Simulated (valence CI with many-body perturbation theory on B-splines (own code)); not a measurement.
**Pa XLIII: E2, M1 decay**

Method: relativistic CI+MBPT: three valence electrons over a frozen Dirac-Fock core [Kr] 4d10, radial functions for each j: 8 s, 8 p, 9 d, 9 f, 6 g, 3 h, 2 i, with the one-electron correlation potential Σ1, the two-electron term Σ2, the three-electron term Σ3, Breit, model QED; selected CI, second order for the rest, scaled by the run's own slope (own B-spline code, finite nucleus).

The last digits are not significant, and no measured levels were compared; by estimate large intervals hold to a few tenths of a per cent, small ones and those within an open d or f shell to about a per cent. Core correlation moves these levels by up to 6900 cm⁻¹, and in measured spectra 5 to 20 % of such shifts remained as error; rates that hang on mixing are uncertain with them. Only levels of the ground parity were solved; by the run's estimate the other parity begins above the list, which can be wrong where configurations are misplaced.

Lines 1 to 50 of 120 in falling wavelength, among levels below 521120 cm⁻¹, chosen from the decays that carry over 1 % of a level's rate. Wavelengths and rates use the calculated energies. Electric multipoles are in the length gauge, E1 and E2 with the static RPA response of the core. S is in atomic units (e²a₀⁴ for E2 and M2, e²a₀⁶ for E3), for M1 in squared Bohr magnetons. Weak lines are less certain than strong ones. Lines between different terms over intervals too small for the method are left out, as are lines whose strength nearly cancels.

Levels are named by their leading jj configuration (3d3/2^4 stands for four electrons in 3d with j = 3/2), which in mixed levels can hold well under half, so a name can repeat and another be missing. Letters in brackets count levels of one name in rising energy.

```csv
λ vac (nm),Upper,Lower,Type,A (s⁻¹),S (a.u.)
437.4,(4f5/2^2 4f7/2) J=7/2 [a],(4f5/2^2 4f7/2) J=9/2 [a],M1,1.61e+02,3.99e+00
360.4,(4f5/2^2 4f7/2) J=15/2,(4f5/2^2 4f7/2) J=13/2,M1,2.49e+02,6.91e+00
321.1,(4f5/2^2 4f7/2) J=9/2 [a],(4f5/2^2 4f7/2) J=11/2 [a],M1,2.38e+02,2.92e+00
314.4,(4f5/2 4f7/2^2) J=15/2,(4f5/2 4f7/2^2) J=13/2 [a],M1,2.34e+02,4.32e+00
292.8,(4f5/2^2 4f7/2) J=9/2 [b],(4f5/2^2 4f7/2) J=7/2 [b],M1,6.67e+02,6.21e+00
290.8,(4f5/2^3) J=5/2,(4f5/2^3) J=3/2,M1,6.37e+01,3.49e-01
228.3,(4f5/2^2 4f7/2) J=1/2,(4f5/2^2 4f7/2) J=3/2 [a],M1,5.26e+02,4.64e-01
222.3,(4f5/2^2 4f7/2) J=3/2 [b],(4f5/2^2 4f7/2) J=3/2 [a],M1,8.68e+02,1.41e+00
216.7,(4f5/2^2 4f7/2) J=13/2,(4f5/2^2 4f7/2) J=11/2 [a],M1,2.11e+03,1.11e+01
213.3,(4f5/2^2 4f7/2) J=3/2 [b],(4f5/2^2 4f7/2) J=5/2 [a],M1,2.57e+02,3.69e-01
212.8,(4f5/2 4f7/2^2) J=11/2 [b],(4f5/2 4f7/2^2) J=9/2 [a],M1,7.74e+02,3.32e+00
211.2,(4f5/2^2 4f7/2) J=5/2 [b],(4f5/2^2 4f7/2) J=5/2 [a],M1,2.60e+02,5.45e-01
205.1,(4f5/2 4f7/2^2) J=7/2 [c],(4f5/2 4f7/2^2) J=5/2 [b],M1,9.86e+02,2.52e+00
192.2,(4f5/2^2 4f7/2) J=11/2 [b],(4f5/2^2 4f7/2) J=13/2,M1,2.33e+02,7.37e-01
178.8,(4f5/2^2 4f7/2) J=5/2 [a],(4f5/2^3) J=5/2,M1,8.23e+02,1.05e+00
176.0,(4f5/2 4f7/2^2) J=17/2,(4f5/2 4f7/2^2) J=15/2,M1,1.11e+03,4.03e+00
172.9,(4f5/2^2 4f7/2) J=3/2 [a],(4f5/2^3) J=5/2,M1,4.72e+02,3.62e-01
169.2,(4f5/2^2 4f7/2) J=7/2 [a],(4f5/2^3) J=5/2,M1,6.80e+01,9.76e-02
163.1,(4f5/2 4f7/2^2) J=11/2 [a],(4f5/2^2 4f7/2) J=11/2 [b],M1,5.96e+02,1.15e+00
149.2,(4f5/2^2 4f7/2) J=11/2 [b],(4f5/2^2 4f7/2) J=9/2 [a],M1,7.82e+02,1.15e+00
144.3,(4f5/2 4f7/2^2) J=3/2 [a],(4f5/2^2 4f7/2) J=5/2 [b],M1,1.76e+03,7.83e-01
144.0,(4f5/2 4f7/2^2) J=7/2 [b],(4f5/2 4f7/2^2) J=9/2 [b],M1,8.40e+02,7.43e-01
143.3,(4f5/2 4f7/2^2) J=3/2 [a],(4f5/2^2 4f7/2) J=3/2 [b],M1,4.03e+02,1.76e-01
139.7,(4f5/2 4f7/2^2) J=7/2 [b],(4f5/2^2 4f7/2) J=7/2 [c],M1,2.16e+03,1.75e+00
137.2,(4f5/2 4f7/2^2) J=9/2 [a],(4f5/2^2 4f7/2) J=7/2 [b],M1,8.93e+02,8.56e-01
132.2,(4f5/2^2 4f7/2) J=7/2 [c],(4f5/2^2 4f7/2) J=9/2 [b],M1,6.01e+02,4.12e-01
129.0,(4f5/2 4f7/2^2) J=13/2 [a],(4f5/2^2 4f7/2) J=13/2,M1,3.81e+03,4.24e+00
128.6,(4f5/2 4f7/2^2) J=9/2 [b],(4f5/2^2 4f7/2) J=9/2 [b],M1,5.91e+03,4.66e+00
126.2,(4f5/2 4f7/2^2) J=7/2 [a],(4f5/2^2 4f7/2) J=7/2 [b],M1,1.18e+03,7.05e-01
124.7,(4f5/2^2 4f7/2) J=9/2 [b],(4f5/2^2 4f7/2) J=9/2 [a],M1,1.60e+03,1.15e+00
122.5,(4f5/2 4f7/2^2) J=15/2,(4f5/2^2 4f7/2) J=15/2,M1,8.48e+03,9.26e+00
122.3,(4f5/2 4f7/2^2) J=13/2 [b],(4f5/2 4f7/2^2) J=13/2 [a],M1,8.28e+02,7.86e-01
121.5,(4f5/2^2 4f7/2) J=7/2 [b],(4f5/2^3) J=5/2,M1,1.57e+04,8.35e+00
116.8,(4f5/2 4f7/2^2) J=5/2 [a],(4f5/2^2 4f7/2) J=3/2 [b],M1,2.32e+03,8.23e-01
116.7,(4f5/2 4f7/2^2) J=11/2 [b],(4f5/2^2 4f7/2) J=9/2 [b],M1,3.22e+03,2.28e+00
113.9,(4f5/2 4f7/2^2) J=7/2 [c],(4f5/2^2 4f7/2) J=7/2 [c],M1,3.92e+03,1.72e+00
112.6,(4f5/2^2 4f7/2) J=7/2 [c],(4f5/2^2 4f7/2) J=5/2 [b],M1,7.10e+03,3.01e+00
110.7,(4f5/2^3) J=5/2,(4f5/2^3) J=9/2,E2,1.65e+00,1.47e-02
110.7,(4f5/2^2 4f7/2) J=5/2 [a],(4f5/2^3) J=3/2,M1,1.29e+04,3.90e+00
109.3,(4f5/2 4f7/2^2) J=7/2 [c],(4f5/2 4f7/2^2) J=5/2 [a],M1,2.29e+02,8.87e-02
108.4,(4f5/2^2 4f7/2) J=3/2 [a],(4f5/2^3) J=3/2,M1,1.22e+04,2.30e+00
106.0,(4f5/2 4f7/2^2) J=9/2 [c],(4f5/2 4f7/2^2) J=11/2 [a],M1,1.25e+03,5.53e-01
104.8,(4f5/2^2 4f7/2) J=11/2 [a],(4f5/2^3) J=9/2,M1,2.72e+04,1.39e+01
104.1,(4f5/2 4f7/2^2) J=9/2 [a],(4f5/2^2 4f7/2) J=7/2 [a],M1,8.61e+03,3.60e+00
102.6,(4f5/2 4f7/2^2) J=9/2 [c],(4f5/2 4f7/2^2) J=7/2 [a],M1,8.54e+03,3.42e+00
101.8,(4f5/2^2 4f7/2) J=11/2 [b],(4f5/2^2 4f7/2) J=11/2 [a],M1,5.85e+02,2.75e-01
101.2,(4f5/2 4f7/2^2) J=11/2 [b],(4f5/2^2 4f7/2) J=11/2 [b],M1,1.20e+04,5.51e+00
99.46,(4f7/2^3) J=15/2,(4f5/2 4f7/2^2) J=15/2,M1,1.31e+04,7.64e+00
99.38,(4f5/2 4f7/2^2) J=1/2,(4f5/2^2 4f7/2) J=3/2 [b],M1,1.66e+04,1.21e+00
98.22,(4f5/2 4f7/2^2) J=1/2,(4f5/2^2 4f7/2) J=1/2,M1,2.29e+03,1.61e-01
```

The run behind this took 97 s of wall time on one thread of Intel Xeon at 2.3 GHz. The host was shared with other jobs, which can slow a run.
